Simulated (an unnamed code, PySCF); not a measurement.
Molecule: SbBr, charge 0, multiplicity 3. 
Structure (B3LYP-D3(BJ)/def2-TZVP (unnamed code) minimum search):
```xyz
2

Sb     0.0000     0.0000    -1.0242
Br     0.0000     0.0000     1.4924
```
Charge 0, spin multiplicity 3.

Dipole moments at this geometry, in debye (magnitudes).

```csv
level,program,dipole (D)
PBE/def2-TZVPD,unnamed code,1.76
BLYP/def2-TZVPD,PySCF,1.74
B97M-V/def2-TZVPD,unnamed code,1.99
B3LYP/def2-TZVPD,unnamed code,1.98
BHLYP/def2-TZVPD,unnamed code,2.25
TPSSh/def2-TZVPD,PySCF,1.94
r2SCANh/def2-TZVPD,unnamed code,1.98
r2SCAN0/def2-TZVPD,unnamed code,___
M06-2X/def2-TZVPD,PySCF,2.40
HSE06/def2-TZVPD,unnamed code,2.02
LC-wPBE/def2-TZVPD,unnamed code,2.29
wB97X-V/def2-TZVPD,unnamed code,2.20
CCSD(T)/def2-SVPD,unnamed code,___
```

**Question.** Fill in the missing entries.

**Answer.** 
- r2SCAN0/def2-TZVPD, dipole (D): 2.09
- CCSD(T)/def2-SVPD, dipole (D): 2.13
